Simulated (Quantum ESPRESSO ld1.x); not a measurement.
All-electron atom: Po23+ in [Kr] 4d10 4f14 5s1. All-electron calculation, Dirac Kohn-Sham, BLYP, spin-unpolarised, spherical densities, point nucleus. Program: ld1.x of Quantum ESPRESSO 7.5.

Radial electron density D(r) = 4 pi r^2 rho(r):

r (bohr),D(r) (e/bohr)
0.001038,15.23
0.001198,18.61
0.001373,22.40
0.001573,26.84
0.001817,32.33
0.002081,38.32
0.002384,45.13
0.002754,53.23
0.003155,61.66
0.003643,71.29
0.004174,80.82
0.004782,90.48
0.005523,100.4
0.006328,108.9
0.00725,116.1
0.008372,121.5
0.009592,124.2
0.01099,124.3
0.01269,121.9
0.01454,117.8
0.01666,113.3
0.01924,110.0
0.02204,110.1
0.02525,114.5
0.02916,124.0
0.03341,136.2
0.03828,148.3
0.04421,156.8
0.05065,157.5
0.05849,150.0
0.06702,138.2
0.07678,128.0
0.08867,125.4
0.1016,132.3
0.1164,143.4
0.1344,149.4
0.154,141.9
0.1764,122.4
0.2038,99.32
0.2334,87.22
0.2675,88.56
0.3089,97.05
0.3539,99.69
0.4054,90.12
0.4682,68.98
0.5364,46.18
0.6146,27.10
0.7098,13.60
0.8132,6.348
0.9391,2.479
1.076,0.8600
1.233,0.2385
1.424,0.04502
1.631,0.006442
1.869,0.0005894

D(r) has 4 maxima, at r = 0.0103, 0.0479, 0.134, 0.343 bohr, and minima at 0.0207, 0.0852, 0.245 bohr, inside which lie 2.05, 10.99, 30.37 electrons.

Time and hardware: the run behind this took 1.3 s (wall time) on one thread (processor not recorded).
